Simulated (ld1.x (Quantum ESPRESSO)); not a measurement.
# Pseudopotential generation for promethium (Pm): ultrasoft, PBEsol, scalar-relativistic.

```json
{"Element": "promethium", "Generator": "ld1.x (Quantum ESPRESSO) 7.5", "Type": "ultrasoft", "Functional": "PBEsol", "Relativity": "scalar-relativistic", "Frozen core": "[Kr] 4d10", "Valence charge": "15", "Reference configuration": "4f5 5s2 5p6 5d0 6s1 6p1", "Partial waves": "5s (bound): rcut 2.25, rcutus 2.75 bohr; 6s (bound): rcut 2.25, rcutus 2.75 bohr; 5p (bound): rcut 2.35, rcutus 2.55 bohr; 6p (bound): rcut 2.35, rcutus 2.55 bohr; 5d (bound, empty): rcut 2.70, rcutus 3.20 bohr; 5d channel at 0.7 Ry: rcut 2.70, rcutus 3.20 bohr; 4f (bound): rcut 0.60, rcutus 0.80 bohr; 4f channel at 0.5 Ry: rcut 0.60, rcutus 0.80 bohr", "Local potential": "all-electron potential smoothed inside 2.40 bohr (lloc = -1)", "Core correction": "Bessel-smoothed model core inside 0.65 bohr", "Augmentation charge": "built from norm-conserving waves at rcut, not smoothed further"}
```

All-electron outer shells of the reference configuration (PBEsol, scalar-relativistic, ld1.x):

| shell | level (eV) | outermost node (bohr) | outermost maximum (bohr) |
| --- | --- | --- | --- |
| 4p | -237.64 | 0.31 | 0.58 |
| 4d | -123.88 | 0.29 | 0.60 |
| 5s | -43.19 | 0.70 | 1.29 |
| 5p | -23.95 | 0.75 | 1.46 |
| 6s | -4.24 | 1.73 | 3.68 |
| 4f | -3.42 | – | 0.64 |
| 5d | -2.76 | 0.86 | 2.15 |
| 6p | -1.78 | 2.08 | 4.96 |

What the tests gave:

```json
{
 "Configuration tests": "test run stopped at test 5 of 7 (negative rho)",
 "Lowest eigenvalue of the overlap operator": "-4.14 (d channel); it is negative, so in a basis up to 400 Ry S is not positive definite and the file is unfit for use"
}
```

A Bessel basis up to 400 Ry misses an occupied level by 0.76 Ry, so cutoffs and ghosts were not judged. Its overlap operator is not positive definite in a basis up to 400 Ry (lowest eigenvalue s -0.03, d -4.14), so the file is unfit for use: the generalised eigenproblem breaks down once the basis is large enough, and its test numbers describe a broken file. The potential misses its own reference levels by up to 1.2 eV, so it is not fit for use.

Generation and tests took about 7.9 s on one core of a shared server CPU.
